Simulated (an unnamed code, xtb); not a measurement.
## Ranking isomers of C5H5BrO2

4 gas-phase structures of C5H5BrO2, from a drawn sample of its isomers (lower ones may exist). Each was relaxed with GFN2-xTB; where two conformers were screened, the lower at r2SCAN-D4/def2-SVP//GFN2-xTB is listed:

A. `COc1cocc1Br`, a singlet
B. `O=C(O)[C@@H]1C=C(Br)C1`, a singlet
C. `O=C1OCC=C1CBr`, a singlet
D. `OCc1coc(Br)c1`, a singlet

Task: Make a reasoned guess at their ranking by r2SCAN-D4/def2-SVP//GFN2-xTB single-point energy.

Result: Calculated order at r2SCAN-D4/def2-SVP//GFN2-xTB: C (0.0), B (20.2), D (26.2), A (31.1) kcal/mol.

Energies above the lowest of each column, in kcal/mol; the last columns are at r2SCAN-D4/def2-SVP geometries and were run for some of them only (a dash: not run or not comparable):

| structure | GFN2-xTB | HF/STO-3G | r2SCAN-D4/def2-SVP//GFN2-xTB | r2SCAN-D4/def2-SVP | CCSD(T)/def2-SVP + ΔMP2/def2-TZVPP |
| --- | --- | --- | --- | --- | --- |
| C | 0.0 | 0.0 | 0.0 | 0.0 | 0.0 |
| B | 21.4 | 31.9 | 20.2 | 19.8 | 18.2 |
| D | 10.3 | 12.0 | 26.2 | 24.5 | 22.6 |
| A | 8.0 | 8.5 | 31.1 | – | – |

Every level run on C puts it lowest or level with the lowest. Flexible structures stand in one conformer each, not always the lowest. Frequencies (GFN2-xTB) were run for B, C, D alone. The ΔMP2 step shifts differences by up to 3.1 kcal/mol, which makes them less sure. ΔMP2 is the change of the MP2 energy from the smaller to the larger basis.

Over these structures GFN2-xTB departs from r2SCAN-D4/def2-SVP//GFN2-xTB by 10.1 kcal/mol on average once a common shift is removed. The r2SCAN-D4/def2-SVP//GFN2-xTB energy: about 2.3 s on a shared host (unnamed code, xtb 6.7.1).

Hardware for the timed runs behind this: 4 threads of Arm Neoverse V1. The machines were shared with other jobs. The unnamed code was a development build.
